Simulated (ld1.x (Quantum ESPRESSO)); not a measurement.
Building the TM potential for Co (PBE, scalar-relativistic).

Co (Z = 27), norm-conserving Troullier–Martins (Kleinman–Bylander form), made with ld1.x (Quantum ESPRESSO) 7.5 (PBE, scalar-relativistic). Core [Ne], reference 3s2 3p6 3d7 4s2 4p0. Waves: 3p (bound): rc 0.30 bohr; 3d (bound): rc 1.35 bohr; 3s (bound): rc 1.15 bohr. Local part: the s channel. Core correction: Bessel-smoothed model core inside 0.30 bohr.

Occupied shells without a wave of their own: 4s. They enter only through the test configuration that unscreens the potential, and ld1.x also counts them in the model core charge.

All-electron outer shells of the reference configuration (PBE, scalar-relativistic, ld1.x):

```json
{"shell": "2s", "level (eV)": "-899.00", "outermost node (bohr)": "0.08", "outermost maximum (bohr)": "0.21"}
{"shell": "2p", "level (eV)": "-769.94", "outermost node (bohr)": "–", "outermost maximum (bohr)": "0.17"}
{"shell": "3s", "level (eV)": "-102.40", "outermost node (bohr)": "0.31", "outermost maximum (bohr)": "0.66"}
{"shell": "3p", "level (eV)": "-65.64", "outermost node (bohr)": "0.28", "outermost maximum (bohr)": "0.68"}
{"shell": "3d", "level (eV)": "-8.20", "outermost node (bohr)": "–", "outermost maximum (bohr)": "0.66"}
{"shell": "4s", "level (eV)": "-5.47", "outermost node (bohr)": "0.96", "outermost maximum (bohr)": "2.32"}
{"shell": "4p", "level (eV)": "-1.28", "outermost node (bohr)": "1.05", "outermost maximum (bohr)": "3.25"}
```

Question: Does the generator finish with these settings?

Answer: No. ld1.x (Quantum ESPRESSO) 7.5 stopped with "run_pseudo: Errors in PS-KS equation": the pseudo-atom solver did not find the valence states with the expected number of nodes, which is the usual sign of a ghost state. Before that it printed "Warning: n=2, l=1 expected 0 nodes, found 2".

The calculation behind this lasted 2 s of wall time on one thread (processor not recorded).
